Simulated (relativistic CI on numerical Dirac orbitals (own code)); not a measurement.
**Ac⁴¹⁺: computed level list**

Method of calculation: Dirac-Coulomb-Breit CI, orbitals from a KLI potential per configuration, model QED (radiative potential, 1s self-energy scaled to tabulated hydrogen-like ionisation energies), unscaled Slater integrals (own radial code, finite nucleus).

Configurations in the expansion (outside the closed core [Ar] 3d10): 4s²4p⁶4d¹⁰4f², 4s²4p⁶4d⁹4f³, 4s²4p⁶4d¹⁰4f5s, 4s²4p⁵4d¹⁰4f³, 4s²4p⁶4d¹⁰4f5p, 4s²4p⁶4d¹⁰5s², 4s4p⁶4d¹⁰4f³, 4s²4p⁶4d¹⁰5s5p, 4s²4p⁶4d¹⁰4f5d, 4s²4p⁶4d⁹4f²5s, 4s²4p⁶4d¹⁰5p², 4s²4p⁶4d¹⁰5s5d, 4s²4p⁶4d⁹4f5s², 4s²4p⁶4d¹⁰4f5f, 4s²4p⁶4d⁹4f²5p, 4s²4p⁶4d¹⁰5p5d. Levels of other configurations are missing.

```tsv
No.	Configuration	Term	J	E (eV)	%	Landé g	Lifetime (s)
41	4d⁹4f³(4I°)	⁵L°	9	289.605	40	1.082	
42	4d⁹4f³(2G°)	³F°	3	289.641	27	1.028	1.11e-10
43	4d⁹4f³(4F°)	⁵P°	1	289.789	28	1.515	1.99e-10
44	4d⁹4f³(4S°)	⁵D°	4	290.572	33	1.226	4.43e-10
45	4d⁹4f³(4G°)	⁵H°	7	290.738	29	1.136	9.16e-10
46	4d⁹4f³(2K°)	³I°	5	291.089	27	1.031	4.45e-10
47	4d⁹4f³(4G°)	⁵D°	2	291.233	20	1.060	3.25e-09
48	4d⁹4f³(2K°)	³M°	10	291.290	44	1.087	2.93e-02
49	4d⁹4f³(4I°)	³K°	6	291.337	32	1.004	2.46e-08
50	4d⁹4f³(4G°)	⁵D°	1	291.465	41	1.005	1.30e-10
51	4d⁹4f³(2G°)	³I°	7	291.834	36	1.064	6.15e-08
52	4d⁹4f³(2P°)	³F°	4	292.116	18	1.056	1.42e-10
53	4d⁹4f³(2H°)	³F°	2	292.293	43	0.809	1.60e-09
54	4d⁹4f³(2K°)	³L°	8	292.604	28	1.105	2.14e-04
55	4d⁹4f³(2G°)	³H°	6	292.621	25	1.097	1.05e-09
56	4d⁹4f³(4D°)	³P°	0	293.729	49		1.70e-08
57	4d⁹4f³(4F°)	³G°	3	293.783	25	1.096	2.47e-10
58	4d⁹4f³(4F°)	³H°	4	293.838	28	1.021	7.96e-10
59	4d⁹4f³(4F°)	⁵H°	6	294.282	33	1.090	5.52e-09
60	4d⁹4f³(4S°)	³D°	2	294.392	28	1.214	2.59e-09
61	4d⁹4f³(2H°)	³K°	8	295.751	30	1.078	2.31e-04
62	4d⁹4f³(2G°)	³F°	2	295.895	39	0.867	1.36e-10
63	4d⁹4f³(2G°)	¹H°	5	296.005	23	1.033	2.20e-10
64	4d⁹4f³(2G°)	³D°	1	297.000	52	1.017	1.19e-10
65	4d⁹4f³(2D°)	³S°	1	297.035	29	1.572	1.04e-10
66	4s²4p⁶4d⁹4f³	³F°	4	297.124	20	1.140	2.56e-10
67	4d⁹4f³(2I°)	³G°	3	297.388	40	0.993	1.65e-10
68	4d⁹4f³(4I°)	³G°	4	297.408	28	1.078	2.09e-10
69	4d⁹4f³(4G°)	³I°	6	297.423	30	1.081	7.65e-10
70	4d⁹4f³(2G°)	³I°	6	297.927	35	1.073	4.85e-09
```

Energies count from the lowest computed level; ° marks odd parity; lifetimes are radiative, by E1, M1, E2, M2 decay to levels of this space only. Percentages are summed over parent terms; the parents shown are those of the largest component, closed shells are left out there.

The mean weight of the leading LS term, summed over parents, in these 30 levels is 32 %, and that of the leading jj configuration (from the same eigenvectors) 75 %, so jj coupling describes them better and the LS labels are nominal.

At this charge energies of transitions that change n are usually good to better than 1 %, and those within a shell (Δn = 0) to a few per cent.

LS names give the leading component of a level, which can be under half, so a name can repeat, a term be missing and a line seem to break the LS rules.

Time and hardware: the calculation behind this needed 1.9 s (wall time) on one thread (processor not recorded).
